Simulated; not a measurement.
Two isomers of C3H5ClOSi: A = `OC1=C([SiH2]Cl)C1`, B = `C=C1C[Si]1(O)Cl`.

Gas-phase electronic energies from the program, PBE0-D4/def2-TZVP geometries. CBS: MP2 limit from def2 TZ/QZ plus the TZ coupled-cluster correction, frozen cores. Functionals use def2-TZVPP. B3LYP here is the variant with VWN-RPA as its local correlation; programs differ in this. One conformer a species, not always the lowest.

Question: Which is lower in electronic energy at CCSD(T)/CBS, and by how much? (Estimate.)

Answer: The calculation gave: B, by 45.4 kcal/mol.

Question: Give E(B) − E(A) in kcal/mol with B3LYP, MP2/def2-TZVPP, r2SCAN-D4, CCSD/def2-TZVPP, CCSD(T)/def2-TZVPP, B3LYP-D4, ωB97M-V. (Best estimate.)

Answer: Computed: B3LYP -42.4, MP2/def2-TZVPP -44.4, r2SCAN-D4 -43.8, CCSD/def2-TZVPP -44.5, CCSD(T)/def2-TZVPP -44.6, B3LYP-D4 -43.3, ωB97M-V -44.1. None reverses the order clearly.

Largest T1 diagnostic: 0.011.

The D4 term adds −0.9 kcal/mol with B3LYP and −0.5 kcal/mol with PBE0; it sums over pairs of atoms, weighted by their polarisabilities, and B3LYP, whose exchange is more repulsive, gets the larger term. From PBE to PBE0 (25 % exact exchange), in def2-TZVPP and without D4, E(B) − E(A) moves by −0.8 kcal/mol.

Wall times of runs on species here (11 atoms): PBE0-D4/def2-TZVPP single point (2 runs), 2.2 to 4.1 s each; CCSD(T)/def2-TZVPP single point (2 runs), 60 s to 4.6 min each. They ran on 4 threads of Arm Neoverse V1 or Intel Xeon 6975P-C. The hosts were shared with other jobs. The program was a development build.
